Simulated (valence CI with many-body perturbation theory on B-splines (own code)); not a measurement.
# Ts LXXXV: electric-dipole lines

Method: valence CI with perturbative core correlation (CI+MBPT): five valence electrons over a frozen Dirac-Fock core [Ar] 3d10, radial functions for each j: 9 s, 9 p, 8 d, 6 f, 3 g, 1 h, with the one-electron correlation potential Σ1 (screened to all orders), the two-electron term Σ2, the three-electron term Σ3, Breit, model QED; selected single and double excitations, second order for the rest (own B-spline code, finite nucleus).

No measured spectrum was set against this ion. As an estimate, large intervals hold to a few tenths of a per cent, small ones and those within an open d or f shell to about a per cent. Among the levels kept, up to 630 cm⁻¹ of a level comes from second order outside the variational space, and about a tenth of that is noise between levels of different J, which matters for small intervals. The start configuration was taken from a lighter ion of the sequence.

Lines 101 to 150 of 252 in falling wavelength, among levels below 2173.9 eV, chosen from the strongest by gf and those to the six lowest levels. Wavelengths and rates use the calculated energies. Electric multipoles are in the length gauge, E1 and E2 with the static RPA response of the core. Weak lines are less certain than strong ones. Lines between different terms over intervals too small for the method are left out, as are lines whose strength nearly cancels. Where a level lies close to another of its J and parity, the split of strength between their lines is uncertain. The highest levels of a list are the least certain.

Levels are named by their leading jj configuration (3d3/2^4 stands for four electrons in 3d with j = 3/2), which in mixed levels can hold well under half, so a name can repeat and another be missing. Letters in brackets count levels of one name in rising energy.

| λ vac (nm) | Upper | Lower | A (s⁻¹) | log gf | Branch % |
| --- | --- | --- | --- | --- | --- |
| 2.314 | (4s^2 4p1/2 4p3/2 4d5/2) J=5/2 [a] | (4s^2 4p1/2 4p3/2^2) J=5/2 | 1.46e+12 | -0.15 | 72.2 |
| 2.297 | (4s^2 4p1/2 4d3/2 4d5/2) J=7/2 [a] | (4s^2 4p1/2 4p3/2 4d3/2) J=5/2 [a] | 5.88e+11 | -0.43 | 40.3 |
| 2.292 | (4s^2 4p1/2 4p3/2 4f5/2) J=3/2 [b] | (4s^2 4p1/2 4p3/2 4d3/2) J=3/2 [b] | 1.44e+12 | -0.34 | 7.6 |
| 2.291 | (4s^2 4p1/2 4p3/2 4d5/2) J=3/2 [a] | (4s^2 4p1/2 4p3/2^2) J=3/2 | 1.82e+12 | -0.24 | 86.0 |
| 2.291 | (4s^2 4p1/2 4d3/2 4d5/2) J=5/2 [a] | (4s^2 4p1/2 4p3/2 4d3/2) J=3/2 [a] | 4.89e+11 | -0.64 | 12.1 |
| 2.288 | (4s 4p1/2^2 4p3/2 4d5/2) J=5/2 [a] | (4s 4p1/2^2 4p3/2^2) J=5/2 | 1.98e+12 | -0.03 | 22.8 |
| 2.282 | (4s 4p1/2^2 4p3/2 4d5/2) J=1/2 | (4s 4p1/2^2 4p3/2^2) J=3/2 | 2.45e+11 | -1.42 | 7.0 |
| 2.282 | (4s^2 4p1/2 4d3/2 4d5/2) J=5/2 [a] | (4s^2 4p1/2 4p3/2 4d3/2) J=5/2 [a] | 1.40e+12 | -0.18 | 34.8 |
| 2.277 | (4s 4p1/2^2 4p3/2 4d5/2) J=1/2 | (4s 4p1/2^2 4p3/2^2) J=1/2 | 2.95e+12 | -0.34 | 84.3 |
| 2.276 | (4s^2 4p1/2 4p3/2 4d5/2) J=5/2 [a] | (4s^2 4p1/2 4p3/2^2) J=3/2 | 4.86e+11 | -0.65 | 24.1 |
| 2.276 | (4s^2 4p1/2 4p3/2 4f5/2) J=1/2 | (4s^2 4p1/2 4p3/2 4d3/2) J=1/2 [b] | 1.44e+12 | -0.65 | 67.3 |
| 2.274 | (4s^2 4p1/2^2 4d5/2) J=5/2 | (4s^2 4p1/2^2 4p3/2) J=3/2 | 2.84e+12 | 0.12 | 100.0 |
| 2.269 | (4s^2 4p1/2 4p3/2 4f5/2) J=1/2 | (4s^2 4p1/2 4p3/2 4d3/2) J=3/2 [b] | 3.13e+11 | -1.32 | 14.7 |
| 2.268 | (4s 4p1/2^2 4p3/2 4d5/2) J=3/2 [b] | (4s 4p1/2^2 4p3/2^2) J=3/2 | 3.54e+11 | -0.96 | 1.1 |
| 2.265 | (4s^2 4p1/2 4d3/2 4d5/2) J=3/2 [a] | (4s^2 4p1/2 4p3/2 4d3/2) J=1/2 [a] | 6.21e+11 | -0.72 | 15.8 |
| 2.265 | (4s^2 4p1/2 4p3/2 4d5/2) J=3/2 [b] | (4s^2 4p1/2 4p3/2^2) J=1/2 | 2.81e+12 | -0.06 | 85.5 |
| 2.264 | (4s^2 4p1/2 4d3/2 4d5/2) J=5/2 [b] | (4s^2 4p1/2 4p3/2 4d3/2) J=3/2 [b] | 3.54e+12 | 0.21 | 5.2 |
| 2.264 | (4s^2 4p1/2 4d3/2 4d5/2) J=3/2 [a] | (4s^2 4p1/2 4p3/2 4d3/2) J=3/2 [a] | 1.88e+12 | -0.24 | 48.1 |
| 2.262 | (4s 4p1/2^2 4p3/2 4d5/2) J=3/2 [b] | (4s 4p1/2^2 4p3/2^2) J=1/2 | 2.37e+12 | -0.14 | 7.5 |
| 2.262 | (4s^2 4p1/2 4d3/2 4d5/2) J=3/2 [b] | (4s^2 4p1/2 4p3/2 4d3/2) J=1/2 [b] | 2.83e+12 | -0.06 | 3.4 |
| 2.258 | (4s^2 4p1/2 4p3/2 4d5/2) J=1/2 | (4s^2 4p1/2 4p3/2^2) J=1/2 | 3.35e+12 | -0.29 | 86.1 |
| 2.255 | (4s^2 4p1/2 4d3/2 4d5/2) J=3/2 [b] | (4s^2 4p1/2 4p3/2 4d3/2) J=3/2 [b] | 1.20e+11 | -1.44 | 0.1 |
| 2.255 | (4s^2 4p1/2 4d3/2 4d5/2) J=3/2 [a] | (4s^2 4p1/2 4p3/2 4d3/2) J=5/2 [a] | 3.32e+11 | -1.00 | 8.5 |
| 2.252 | (4s 4p1/2^2 4p3/2 4d5/2) J=7/2 [a] | (4s 4p1/2^2 4p3/2^2) J=5/2 | 2.63e+12 | 0.20 | 46.2 |
| 2.252 | (4s^2 4p1/2 4d3/2 4d5/2) J=1/2 | (4s^2 4p1/2 4p3/2 4d3/2) J=1/2 [a] | 2.58e+12 | -0.41 | 76.3 |
| 2.251 | (4s^2 4p1/2 4d3/2 4d5/2) J=1/2 | (4s^2 4p1/2 4p3/2 4d3/2) J=3/2 [a] | 6.96e+11 | -0.98 | 20.6 |
| 2.249 | (4s 4p1/2^2 4p3/2 4d5/2) J=5/2 [b] | (4s 4p1/2^2 4p3/2^2) J=3/2 | 4.62e+12 | 0.32 | 15.3 |
| 2.247 | (4s^2 4p1/2 4p3/2 4d5/2) J=5/2 [b] | (4s^2 4p1/2 4p3/2^2) J=5/2 | 8.16e+11 | -0.43 | 14.5 |
| 2.239 | (4s 4p1/2^2 4p3/2 4d5/2) J=3/2 [a] | (4s 4p1/2^2 4p3/2^2) J=5/2 | 4.01e+11 | -0.92 | 5.5 |
| 2.238 | (4s^2 4p1/2 4d3/2 4d5/2) J=3/2 [b] | (4s^2 4p1/2 4p3/2 4d3/2) J=5/2 [b] | 9.59e+10 | -1.54 | 0.1 |
| 2.231 | (4s^2 4p1/2 4p3/2 4d5/2) J=7/2 [b] | (4s^2 4p1/2 4p3/2^2) J=5/2 | 4.90e+12 | 0.47 | 99.9 |
| 2.218 | (4s^2 4p1/2 4p3/2 4f5/2) J=7/2 [b] | (4s^2 4p1/2 4p3/2 4d3/2) J=7/2 | 1.47e+11 | -1.06 | 0.3 |
| 2.212 | (4s^2 4p1/2 4p3/2 4d5/2) J=5/2 [b] | (4s^2 4p1/2 4p3/2^2) J=3/2 | 4.82e+12 | 0.33 | 85.3 |
| 2.211 | (4s^2 4p1/2 4p3/2 4d5/2) J=3/2 [b] | (4s^2 4p1/2 4p3/2^2) J=5/2 | 3.42e+11 | -1.00 | 10.4 |
| 2.207 | (4s 4p1/2^2 4p3/2 4d5/2) J=7/2 [b] | (4s 4p1/2^2 4p3/2^2) J=5/2 | 2.04e+12 | 0.08 | 6.3 |
| 2.205 | (4s^2 4p1/2^2 4f5/2) J=5/2 | (4s^2 4p1/2^2 4d3/2) J=3/2 | 2.12e+12 | -0.03 | 98.5 |
| 2.200 | (4s^2 4p1/2 4d3/2 4d5/2) J=7/2 [b] | (4s^2 4p1/2 4p3/2 4d3/2) J=5/2 [b] | 4.99e+12 | 0.46 | 9.8 |
| 2.198 | (4s^2 4p1/2 4p3/2 4f5/2) J=5/2 [a] | (4s^2 4p1/2 4p3/2 4d3/2) J=3/2 [a] | 2.91e+12 | 0.10 | 91.7 |
| 2.191 | (4s^2 4p1/2 4p3/2 4f5/2) J=3/2 [a] | (4s^2 4p1/2 4p3/2 4d3/2) J=1/2 [a] | 2.02e+12 | -0.24 | 71.7 |
| 2.190 | (4s^2 4p1/2 4p3/2 4f5/2) J=7/2 [a] | (4s^2 4p1/2 4p3/2 4d3/2) J=5/2 [a] | 3.43e+12 | 0.30 | 97.3 |
| 2.190 | (4s^2 4p1/2 4p3/2 4f5/2) J=3/2 [a] | (4s^2 4p1/2 4p3/2 4d3/2) J=3/2 [a] | 1.86e+11 | -1.27 | 6.6 |
| 2.179 | (4s^2 4p1/2 4p3/2 4f5/2) J=7/2 [b] | (4s^2 4p1/2 4p3/2 4d3/2) J=5/2 [a] | 1.16e+11 | -1.18 | 0.2 |
| 2.176 | (4s^2 4p1/2 4p3/2 4d5/2) J=3/2 [b] | (4s^2 4p1/2 4p3/2^2) J=3/2 | 2.38e+09 | -3.17 | 0.1 |
| 2.170 | (4s^2 4p1/2 4p3/2 4d5/2) J=1/2 | (4s^2 4p1/2 4p3/2^2) J=3/2 | 3.20e+11 | -1.34 | 8.2 |
| 2.169 | (4s^2 4p1/2 4p3/2 4f5/2) J=5/2 [b] | (4s^2 4p1/2 4p3/2 4d3/2) J=5/2 [a] | 4.07e+11 | -0.76 | 1.3 |
| 2.164 | (4s 4p1/2^2 4p3/2^2) J=5/2 | (4s^2 4p1/2^2 4f5/2) J=5/2 | 1.90e+08 | -4.10 | 0.0 |
| 2.154 | (4s^2 4p1/2 4p3/2 4f5/2) J=9/2 | (4s^2 4p1/2 4p3/2 4d3/2) J=7/2 | 5.01e+12 | 0.54 | 99.9 |
| 2.149 | (4s 4p1/2^2 4p3/2 4d5/2) J=3/2 [b] | (4s 4p1/2^2 4p3/2^2) J=5/2 | 1.10e+11 | -1.52 | 0.4 |
| 2.132 | (4s^2 4p1/2 4p3/2 4f5/2) J=3/2 [b] | (4s^2 4p1/2 4p3/2 4d3/2) J=3/2 [a] | 2.95e+11 | -1.09 | 1.6 |
| 2.132 | (4s 4p1/2^2 4p3/2 4d5/2) J=5/2 [b] | (4s 4p1/2^2 4p3/2^2) J=5/2 | 1.66e+11 | -1.17 | 0.5 |

Q: How does gf follow from A for the line at 2.251 nm?

A: gf = 1.4992 × (2J+1)_upper × A / σ², with σ = 4443180 cm⁻¹ and 2J+1 = 2: gf = 0.106.

Time and hardware: the run behind this took 5.6 min of wall time on one thread of Intel Xeon Platinum 8259CL (Skylake/Cascade Lake). The host was shared with other jobs.
